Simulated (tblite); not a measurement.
C5H4Cl2O.
Bonds: O1–C2 (double), C2–C3, C3–C4, C4–C5 (double), C5–C6, C6–Cl7, C6–Cl8, C2–C5. Hydrogens: H9, H10 on C3; H11 on C4; H12 on C6.

Computed with GFN2-xTB (tblite), gas phase: Langevin dynamics at 400 K from the optimised GFN2-xTB geometry, time step 0.5 fs, friction 0.01 fs⁻¹, 2000 steps. The instantaneous temperature is 2·E(kin)/(3Nk) with all 3N coordinates.

| t (fs) | T (K) | E(pot) above start (eV) | O1=C2 (Å) | C2–C3 (Å) | C3–C4 (Å) | C4=C5 (Å) | C5–C6 (Å) | C3–H9 (Å) | C4–C5–C6–Cl7 (°) |
| --- | --- | --- | --- | --- | --- | --- | --- | --- | --- |
| 0 | 349 | 0.000 | 1.191 | 1.544 | 1.510 | 1.346 | 1.476 | 1.089 | 86 |
| 50 | 346 | 0.306 | 1.172 | 1.592 | 1.489 | 1.379 | 1.510 | 1.124 | 80 |
| 100 | 340 | 0.500 | 1.147 | 1.545 | 1.466 | 1.314 | 1.462 | 1.063 | 62 |
| 150 | 321 | 0.326 | 1.174 | 1.550 | 1.479 | 1.396 | 1.427 | 1.129 | 71 |
| 200 | 366 | 0.334 | 1.192 | 1.544 | 1.508 | 1.298 | 1.497 | 1.128 | 84 |
| 250 | 366 | 0.404 | 1.215 | 1.578 | 1.488 | 1.380 | 1.511 | 1.072 | 98 |
| 300 | 468 | 0.374 | 1.210 | 1.514 | 1.546 | 1.342 | 1.509 | 1.097 | 87 |
| 350 | 349 | 0.492 | 1.202 | 1.594 | 1.478 | 1.321 | 1.468 | 1.103 | 89 |
| 400 | 398 | 0.472 | 1.205 | 1.581 | 1.522 | 1.385 | 1.450 | 1.096 | 88 |
| 450 | 453 | 0.486 | 1.164 | 1.560 | 1.523 | 1.328 | 1.432 | 1.094 | 111 |
| 500 | 548 | 0.526 | 1.151 | 1.555 | 1.469 | 1.301 | 1.487 | 1.107 | 77 |
| 550 | 420 | 0.366 | 1.201 | 1.508 | 1.538 | 1.385 | 1.469 | 1.080 | 59 |
| 600 | 477 | 0.656 | 1.215 | 1.576 | 1.548 | 1.271 | 1.486 | 1.122 | 54 |
| 650 | 632 | 0.396 | 1.225 | 1.522 | 1.464 | 1.365 | 1.424 | 1.045 | 66 |
| 700 | 473 | 0.582 | 1.170 | 1.512 | 1.526 | 1.330 | 1.601 | 1.131 | 93 |
| 750 | 519 | 0.510 | 1.165 | 1.633 | 1.510 | 1.378 | 1.473 | 1.086 | 68 |
| 800 | 396 | 0.465 | 1.175 | 1.575 | 1.563 | 1.349 | 1.501 | 1.086 | 84 |
| 850 | 441 | 0.360 | 1.187 | 1.552 | 1.565 | 1.339 | 1.469 | 1.061 | 83 |
| 900 | 252 | 0.573 | 1.202 | 1.581 | 1.492 | 1.372 | 1.492 | 1.085 | 98 |
| 950 | 321 | 0.546 | 1.241 | 1.474 | 1.524 | 1.325 | 1.536 | 1.120 | 89 |
| 1000 | 454 | 0.568 | 1.222 | 1.474 | 1.483 | 1.363 | 1.444 | 1.036 | 103 |

**Question.** From 500 fs on, how do temperature and potential energy compare with equipartition?

**Answer.** The mean temperature of these 11 frames is 449 K against the target 400 K, and the mean potential energy 0.50 eV against 30 × kT/2 = 0.52 eV for 30 classical harmonic modes. For 12 atoms in a canonical ensemble the temperature itself scatters by T·√(2/(3N)) = 94 K; here its standard deviation is 99 K. The whole run lasts only 10 friction times of 100 fs, so these averages carry a wide statistical error.

**Question.** What are the kinetic and total energies of the listed frame with the highest potential energy?

**Answer.** The one at 600 fs, 0.656 eV above the start. Its kinetic energy is 3NkT/2 = 0.740 eV at 477 K, so the sum is 1.40 eV; over the listed frames the sum runs from 0.54 to 1.40 eV, since the thermostat adds and removes energy.

**Question.** How much do the listed bonds fluctuate from 500 fs on?

**Answer.** 
| bond | at the start (Å) | mean (Å) | standard deviation (Å) |
| --- | --- | --- | --- |
| O1=C2 | 1.191 | 1.196 | 0.027 |
| C2–C3 | 1.544 | 1.542 | 0.047 |
| C3–C4 | 1.510 | 1.517 | 0.034 |
| C4=C5 | 1.346 | 1.343 | 0.033 |
| C5–C6 | 1.476 | 1.489 | 0.045 |
| C3–H9 | 1.089 | 1.087 | 0.030 |

The motion is classical and holds no zero-point motion.

What follows is the cost of the whole dynamics run. Hardware: one thread, AMD EPYC (x86_64), shared host with 64 logical CPUs at a one-minute load of 38. Cost: 58 s wall, 50 s CPU, 0.19 GiB resident at most.
